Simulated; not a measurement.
Input (HF/def2-TZVP):

Input:
```yaml
crystal:
  periodic: [false, false, false]
  atoms:
    - {symbol: Ba, position_ang: [-0.00000000, -0.00000000, -0.28999881]}
    - {symbol: F, position_ang: [0.00000000, 0.00000000, 1.80443702]}
basis:
  gaussian:
    orbitals: def2-TZVP
hamiltonian:
  xc: {name: HF}
total_charge: 1
relax: {f_tol: 0.003, max_steps: 100}
```

Output:

```
Functional definition: HF
integrals: 0.01 GiB planned
542 factors; their error is unknown
mean field: 0.09 GiB planned
mean field evaluation 1: about -3374.5924 eV, gradient 9.4e1 eV
mean field evaluation 2: about -3371.9942 eV, gradient 1.0e2 eV
mean field evaluation 4: about -3387.8751 eV, gradient 7.7e-1 eV
mean field evaluation 8: about -3387.9582 eV, gradient 2.4e-1 eV
mean field -3387.95829937 eV, -124.5051710613 hartree, gradient 2.7e-5 eV, S^2 0.000000; 0 other end points of the search recorded, 0 dependent functions left out
the calculation of the forces begins
reference -3387.95829937 eV, -124.5051710613 hartree; 9, 9 occupied and 62, 62 virtual orbitals, 542 factors
relax step   1: F+E_penalty+E_count = -3387.95829937 eV  Δ(F+E_penalty+E_count) = +0.000e0 eV  max|allowed force component| = 3.021e-1 eV/Å  Δτ_max = 0.0000 Å  (30 SCF iters, accepted)
these checks for a lower state are left out or cut short: starts, cluster_reference, orbital_swaps, neighbouring_geometries, increment
integrals: 0.01 GiB planned
542 factors; their error is unknown
mean field: 0.09 GiB planned
mean field evaluation 16: about -3387.8810 eV, gradient 1.9e-2 eV
mean field -3387.96080130 eV, -124.5052630054 hartree, gradient 1.4e-5 eV, S^2 0.000000; 0 other end points of the search recorded, 0 dependent functions left out
the calculation of the forces begins
reference -3387.96080130 eV, -124.5052630054 hartree; 9, 9 occupied and 62, 62 virtual orbitals, 542 factors
relax step   2: F+E_penalty+E_count = -3387.96080130 eV  Δ(F+E_penalty+E_count) = -2.502e-3 eV  max|allowed force component| = 6.683e-2 eV/Å  Δτ_max = 0.0109 Å  (27 SCF iters, accepted)
these checks for a lower state are left out or cut short: starts, cluster_reference, orbital_swaps, neighbouring_geometries, increment
integrals: 0.01 GiB planned
542 factors; their error is unknown
mean field: 0.09 GiB planned
mean field -3387.96093775 eV, -124.5052680200 hartree, gradient 1.4e-5 eV, S^2 0.000000; 0 other end points of the search recorded, 0 dependent functions left out
the calculation of the forces begins
reference -3387.96093775 eV, -124.5052680200 hartree; 9, 9 occupied and 62, 62 virtual orbitals, 542 factors
relax step   3: F+E_penalty+E_count = -3387.96093775 eV  Δ(F+E_penalty+E_count) = -1.365e-4 eV  max|allowed force component| = 8.409e-4 eV/Å  Δτ_max = 0.0021 Å  (28 SCF iters, accepted)
integrals: 0.01 GiB planned
542 factors; their error is unknown
mean field: 0.09 GiB planned
mean field evaluation 32: about -3387.9609 eV, gradient 1.3e-4 eV
mean field -3387.96093775 eV, -124.5052680200 hartree, gradient 1.4e-5 eV, S^2 0.000000; 1 other end points of the search recorded, 0 dependent functions left out
the calculation of the forces begins
reference -3387.96093775 eV, -124.5052680200 hartree; 9, 9 occupied and 62, 62 virtual orbitals, 542 factors
Total energy: -3387.96093775 eV, -124.5052680200 hartree
Atom 0 at    -0.000000    -0.000000    -0.298806 Å, force    -0.000000     0.000000    -0.000841 eV/Å
Atom 1 at     0.000000     0.000000     1.813244 Å, force     0.000000    -0.000000     0.000841 eV/Å
Dipole moment:    -0.000000     0.000000    -1.584568 e Å
```
